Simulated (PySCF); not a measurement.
Isomers of C4H10O2Si, from PBE0-D3(BJ)/def2-SVP geometry optimisation, gas phase (PySCF). One conformer each, no zero-point energy, no frequencies.

Task: Which isomer lies lowest at this level?
A. `[CH3:1][CH2:2][O:3]/[CH:4]=[CH:5]\[O:6][SiH3:7]` with C1–C2–O3–C4 176°, C2–O3–C4–C5 133°, C4–C5–O6–Si7 -2°: A = 3247, B = 1462, C = 1056 MHz, dipole 2.24 D
B. `[CH3:1][Si:2]([CH3:3])([CH3:4])[O:5][CH:6]=[O:7]` with Si2–O5–C6–O7 0°: A = 2933, B = 1561, C = 1522 MHz, dipole 2.09 D
C. SiHMe2(OAc), `[H][Si](C)(C)OC(C)=O`: A = 3755, B = 1367, C = 1113 MHz, dipole 2.11 D

Result: B. That is `C[Si](C)(C)OC=O`, 3.7 kcal/mol below the next.

```json
{"SMILES": "C[Si](C)(C)OC=O", "mapped SMILES": "[CH3:1][Si:2]([CH3:3])([CH3:4])[O:5][CH:6]=[O:7]", "E (Eh)": "-597.69487", "relative (kcal/mol)": "0.0", "relative (kJ/mol)": "0.0", "dipole (D)": "2.09"}
{"SMILES": "[H][Si](C)(C)OC(C)=O", "mapped SMILES": "–", "E (Eh)": "-597.68895", "relative (kcal/mol)": "3.7", "relative (kJ/mol)": "15.5", "dipole (D)": "2.11"}
{"SMILES": "CCO/C=C\\O[SiH3]", "mapped SMILES": "[CH3:1][CH2:2][O:3]/[CH:4]=[CH:5]\\[O:6][SiH3:7]", "E (Eh)": "-597.58702", "relative (kcal/mol)": "67.7", "relative (kJ/mol)": "283.2", "dipole (D)": "2.24"}
```

As drawn, the lowest has a C=O bond, a C(=O)–O unit and an Si–C bond, which the highest lacks; the highest has a C=C bond outside aromatic rings, which the lowest lacks.

Time and hardware: 3 timed runs behind this (PBE0-D3(BJ)/def2-SVP geometry optimisation; inputs of 17 atoms) needed 86 s to 2.4 min of wall time each, on one thread of AMD EPYC or Arm Neoverse V2 (where recorded). Some hosts were shared, so the times are rough.
